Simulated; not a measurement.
`O[SiH2]S[SiH](Cl)Cl` + `C=CC(C)Cl` → `C=C[SiH2]S[SiH](Cl)Cl` + `CC(O)Cl`  (formal exchange of groups at the Si–O bond)

Calculated with an electronic-structure code (gas phase, PBE0-D4/def2-TZVP geometries, no zero-point term in ΔE). CBS: MP2 limit from def2 TZ/QZ plus the TZ coupled-cluster correction, frozen cores. Functionals use def2-TZVPP. Each species was taken in one conformer, which may not be the lowest.

Question: Is it downhill or uphill in electronic energy at CCSD(T)/CBS, and by how much? (An estimate is asked.)

Answer: The calculation gave: Uphill: ΔE = +135.0 kJ/mol.

Question: What do these levels give: PBE-D4, ωB97M-V, PBE0, SCS-MP2/def2-TZVPP, HF/def2-QZVPP, CCSD/CBS(def2)? (Estimate.)

Answer: the program gave: PBE-D4 117.4, ωB97M-V 128.9, PBE0 126.3, SCS-MP2/def2-TZVPP 137.8, HF/def2-QZVPP 139.7, CCSD/CBS(def2) 137.3 kJ/mol.

Largest T1 diagnostic among the species: 0.011.

The D4 term adds −5.6 kJ/mol with B3LYP and −3.7 kJ/mol with PBE0; it sums over pairs of atoms, weighted by their polarisabilities, and B3LYP, whose exchange is more repulsive, gets the larger term. From PBE to PBE0 (25 % exact exchange), in def2-TZVPP and without D4, ΔE moves by +5.2 kJ/mol.

B3LYP here is the variant with VWN-RPA as its local correlation; programs differ in this.

Wall-clock times of runs on species here (9 to 13 atoms): PBE-D4/def2-TZVPP single point (4 runs), 2.1 to 4.7 s each on 2 to 4 threads, plus one NVIDIA H100 GPU for 2 of the runs; PBE0-D4/def2-TZVP vibrational analysis (2 runs), 2.8 to 3.3 min each on 2 to 4 threads. They ran on various AMD EPYC and Arm Neoverse processors. The hosts and some GPUs were shared, and the program was a development build.
